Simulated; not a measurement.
Polarisability of the manganese ion Mn5+, [Ar] 3d2, at imaginary frequency. All-electron calculation, scalar-relativistic Kohn-Sham, LB94 model potential, spin-unpolarised, spherical densities, finite nucleus; Fermi nuclear charge, rms radius 3.7057 fm. Program: a radial shooting solver on a logarithmic mesh with Libxc functionals. Response by self-consistent Sternheimer equations with the Hartree and adiabatic LDA kernel, the relativistic mass of each level held fixed and spin-orbit coupling left out.

| w (hartree) | alpha1(iw) (bohr^3) |
|---|---|
| 0.00266 | 0.9380 |
| 0.0143 | 0.9380 |
| 0.0360 | 0.9378 |
| 0.0697 | 0.9372 |
| 0.118 | 0.9356 |
| 0.186 | 0.9320 |
| 0.280 | 0.9245 |
| 0.413 | 0.9094 |
| 0.605 | 0.8794 |
| 0.892 | 0.8219 |
| 1.35 | 0.7173 |
| 2.12 | 0.5483 |
| 3.59 | 0.3315 |
| 6.94 | 0.1391 |
| 17.5 | 0.03313 |

Static values: alpha1 = 0.9380 bohr^3 (0.1390 angstrom^3; uncoupled 1.334). C6 = 1.720, triple-dipole C9 = 1.164 atomic units. One-pole (London) frequency 4 C6 / (3 alpha1^2) = 2.606 hartree, against 3.439 for minus the highest occupied eigenvalue.

The calculation behind this took 0.31 s of wall time on one thread (processor not recorded).
